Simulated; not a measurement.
Saddle point of CH13N2OSi3, doublet (CH₁₁N₂Si₃ ([CH3][Si]([NH][SiH3])[NH][SiH3]) + H₂O → CH₈NOSi₂ ([CH3][Si]([OH])[NH][SiH3]) + SiNH₅ ([NH2][SiH3]); bonds formed: Si1–O8, N2–H7; bonds broken: Si1–N2, H7–O8), PBE0-D4/def2-TZVP structure:

Si1  (0.026, -1.138, 0.062)
N2  (0.707, -0.154, -1.402)
Si3  (0.043, 1.450, -1.721)
N4  (-0.547, 0.053, 1.180)
Si5  (0.355, 0.888, 2.406)
C6  (-1.589, -1.836, -0.674)
H7  (1.682, -0.189, -0.630)
O8  (1.923, -0.497, 0.565)
H9  (0.837, -0.712, -2.238)
H10  (-1.440, 1.437, -1.669)
H11  (0.585, 2.404, -0.730)
H12  (0.470, 1.841, -3.090)
H13  (-1.550, 0.130, 1.262)
H14  (-0.677, 1.560, 3.251)
H15  (1.246, 1.947, 1.870)
H16  (1.139, -0.013, 3.288)
H17  (-2.247, -1.036, -1.034)
H18  (-1.381, -2.511, -1.508)
H19  (-2.125, -2.411, 0.086)
H20  (2.540, -1.214, 0.726)
(Å)

Energies are electronic, without zero-point energy. Barriers and step energies count from the start structure reached by relaxing down the imaginary mode; all methods use the PBE0-D4 structures, on which another method's saddle can fall below an end. Basis: def2-TZVPP, with def2-QZVPP for the basis limit; cores frozen in the correlated methods; orbitals are unrestricted. B3LYP uses VWN-RPA correlation. Extrapolation: Hartree–Fock as exp(−7.88 √X), correlation as X^−2.97.

```
      method  barrier (eV)  step energy (eV)
       SPW92         0.320            -0.304
      PBE-D4         0.633            -0.331
     BLYP-D4         0.794            -0.386
   r2SCAN-D4         0.708            -0.408
      B97M-V         0.853            -0.457
     PBE0-D4         0.760            -0.357
    B3LYP-D4         0.877            -0.415
  r2SCAN0-D4         0.799            -0.412
    BHLYP-D4             ?            -0.446
CAM-B3LYP-D4         0.859            -0.454
     wB97X-V         0.824            -0.422
     wB97M-V             ?            -0.404
      B2PLYP         0.862            -0.428
    PBE-QIDH         0.808            -0.365
  RPA on PBE             ?            -0.377
          HF         1.457            -0.569
         MP2         0.795            -0.356
        CCSD         0.957            -0.401
     CCSD(T)         0.858            -0.369
```

Task: Fill in the withheld barriers. (An estimate is asked for; the value comes from the calculation.)

Result: Computed: BHLYP-D4 1.027; RPA on PBE 0.823; wB97M-V 0.794 eV. Each is the energy of the saddle less that of the start structure, by the same method.

For comparison, the barrier by CCSD(T) at an estimated basis limit (MP2 extrapolated from triple and quadruple zeta, plus CCSD(T) − MP2 in triple zeta) is 0.860 eV.

No T1 diagnostic of these runs exceeds 0.014. ⟨S²⟩ of the unrestricted Hartree–Fock references: 0.75 to 0.76 (a pure state has 0.75).

The step is the kind of ligand exchange by which a precursor binds to a hydroxyl group, or is hydrolysed, in atomic layer deposition of oxides. Here a small cluster stands in for the surface site.

Labels in which every atom is bracketed show which atoms are joined, not bond orders.

For scale, one of the runs: CCSD(T)/def2-TZVPP, 432 basis functions, launched by `dft run in.yaml --threads 4 --pin off --events-out ev --progress --plain --max-ram 46080MiB --backend cuda --devices 0, --max-vram 37GiB`. Hardware: 4 CPU threads of an AMD EPYC 7R13 and a share of one NVIDIA H100, shared host. Wall time 2.4 min; peak host memory 2.1 GiB.
